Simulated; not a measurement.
Candidate structures and what became of them. [MgH3]−. Multiplicity 1 throughout.

Level of theory: PBE/def2-TZVPD, restricted.

|  | start | first stationary point | final structure | point group | ΔE (kcal/mol) |
|---|---|---|---|---|---|
| A | trigonal planar | minimum | same bonds, trigonal planar | D3h | 0.0 |
| B | pyramidal, angles summing to 284° | minimum | same bonds, trigonal planar | D3h | 0.0 |
| C | T-shaped | minimum | same bonds, trigonal planar | D3h | 0.0 |

ΔE is the electronic energy of the final structure above the lowest one found. Bonds are judged by distance (1.2 times the sum of covalent radii, 1.32 for bridging hydrogen, 1.5 where pieces are held stiffly; atoms across a flat four-ring of two O, N, S or halogen bridges, and doubly bridged s-block atoms, are not joined). A few starts can't show that the lowest structure is among them.
